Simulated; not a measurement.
Question: Coulomb parameter of the 5f shell of the americium ion Am+ in the model configuration [Rn] 5f5 7s1 7p2, as a second difference U = [E(n + 0.5) + E(n - 0.5) - 2 E(n)] / (0.5)^2 with all orbitals relaxed. "Bare": the charge of the atom changes with n. "Screened": the 7p shell takes up the change at fixed total charge, which measures U(5f,5f) + U(7p,7p) - 2 U(5f,7p). Method: Dirac Kohn-Sham, LDA (Slater exchange, Perdew-Wang correlation), spin-unpolarised, spherical densities, point nucleus; open shells are shared between the two j in proportion to 2j + 1; computed with a radial shooting solver on a logarithmic mesh with Libxc functionals. Estimate both.

Answer: U(bare) = 12.958 eV, U(screened by 7p) = 5.756 eV, against the Slater integral F0(5f,5f) = 20.301 eV with frozen orbitals.

Run times: 5 timed runs behind this took 0.24 to 0.25 s of wall time each (median 0.25 s), on one thread (processor not recorded).
